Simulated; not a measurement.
A set of 12 reactions (isomerisation), with CCSD(T)/CBS values in kJ/mol:

```json
{"reaction": "`F/C=C(\\[SiH3])S` → `F[Si]1(S)CC1`", "ΔE": "-272.0"}
{"reaction": "`[AlH2][O]CS[SiH3]` → `[AlH2][CH](S)O[SiH3]`", "ΔE": "120.8"}
{"reaction": "`C[CH2][In]([OH])[SH]` → `CS[CH](O)[InH2]`", "ΔE": "279.1"}
{"reaction": "`OC[O][SnH3]` → `C[O][SnH2][OH]`", "ΔE": "-79.0"}
{"reaction": "`O[Si](O)(Cl)[SiH](F)Cl` → `O[SiH](O)[Si](F)(Cl)Cl`", "ΔE": "13.7"}
{"reaction": "`N=CCC=N` → `NC1=NCC1`", "ΔE": "0.6"}
{"reaction": "`OC1=CNC1` → `NC#CCO`", "ΔE": "2.8"}
{"reaction": "`N/C=C\\S` → `CC(N)=S`", "ΔE": "-65.8"}
{"reaction": "`BCC(Cl)Br` → `CCB(Cl)Br`", "ΔE": "-298.9"}
{"reaction": "`N/C=C\\F` → `N=CCF`", "ΔE": "-2.7"}
{"reaction": "`SCCCS` → `CCSCS`", "ΔE": "9.6"}
{"reaction": "`C=C[SiH](O)O` → `CC(=O)O[SiH3]`", "ΔE": "120.5"}
```

Calculated with an electronic-structure code (gas phase, PBE0-D4/def2-TZVP geometries, no zero-point term in ΔE). CCSD(T)/CBS adds triple-zeta CCSD(T) − MP2 to the extrapolated MP2 energy (def2 sets, frozen cores). Double bonds are as drawn, so ΔE can hold a change between cis and trans. Functionals use def2-TZVPP. B3LYP here is the variant with VWN-RPA as its local correlation; programs differ in this. def2 core potentials past Kr. For Br, In, Sn outer-core shells are correlated without core-valence functions, which leaves a few kJ/mol of doubt a bond. Scalar relativity is left out up to krypton. One conformer a species, not always the lowest. Close contacts that the SMILES don't draw, and that count in the energies: S···Al 2.50 Å in `[AlH2][O]CS[SiH3]`; S···Al 2.50 Å in `[AlH2][CH](S)O[SiH3]`; In···S 2.82 Å in `CS[CH](O)[InH2]`.

(1) Give the mean, mean absolute and largest difference (level minus CCSD(T)/CBS, kJ/mol) for: B3LYP-D4, ωB97X-V, ωB97M-V, PBE, r2SCAN, B3LYP, MP2/def2-TZVPP, SCS-MP2/def2-TZVPP, CCSD/def2-TZVPP, CCSD(T)/def2-TZVPP, MP2/def2-QZVPP, HF/CBS(def2), MP2/CBS(def2), CCSD/CBS(def2). (Estimate.)

The largest T1 diagnostic in the set is 0.016, for `CC(N)=S` (customary mark 0.02).

CCSD(T)/CBS is a level of theory with its own doubt, and the functionals carry their triple-zeta basis error, so these figures describe this set and don't rank the functionals.

Answers

(1) The calculation gave: 
| level | mean | mean absolute | largest |
| --- | --- | --- | --- |
| B3LYP-D4 | -0.9 | 7.7 | 20.1 |
| ωB97X-V | -2.8 | 7.6 | -30.2 |
| ωB97M-V | -2.4 | 4.9 | -17.1 |
| PBE | -3.2 | 10.5 | -35.0 |
| r2SCAN | -4.0 | 7.4 | -25.0 |
| B3LYP | -1.3 | 7.9 | -21.7 |
| MP2/def2-TZVPP | -2.6 | 4.6 | -11.4 |
| SCS-MP2/def2-TZVPP | -1.0 | 3.5 | -11.0 |
| CCSD/def2-TZVPP | 0.0 | 3.9 | 10.2 |
| CCSD(T)/def2-TZVPP | 0.0 | 4.1 | -10.7 |
| MP2/def2-QZVPP | -2.5 | 5.5 | -16.1 |
| HF/CBS(def2) | -0.6 | 10.1 | -27.2 |
| MP2/CBS(def2) | -2.5 | 6.9 | -18.6 |
| CCSD/CBS(def2) | 0.1 | 1.6 | -4.3 |

Wall-clock times of runs on species here (8 to 13 atoms): PBE0-D4/def2-TZVPP single point (24 runs), 1.3 to 5.5 s each on 2 to 4 threads, plus one NVIDIA H100 GPU for 4 of the runs; wB97X-V/def2-TZVPP single point (24 runs), 3 to 12 s each on 2 to 4 threads, plus one NVIDIA H100 GPU for 4 of the runs; B97M-V/def2-TZVPP single point (12 runs), 3.2 to 12 s each on 2 to 4 threads; MP2/def2-QZVPP single point (24 runs), 3.2 to 52 s each on 2 to 4 threads, plus one NVIDIA H100 GPU for 5 of the runs; PBE0-D4/def2-TZVP relaxation (24 runs), 11 s to 1.9 min each on 2 to 4 threads, plus one NVIDIA H100 GPU for 5 of the runs; PBE0-D4/def2-TZVP vibrational analysis (12 runs), 64 s to 2.9 min each on 2 to 4 threads. They ran on various AMD EPYC, Arm Neoverse and Intel Xeon processors (where recorded). Some hosts and some GPUs were shared with other jobs. The program was a development build.
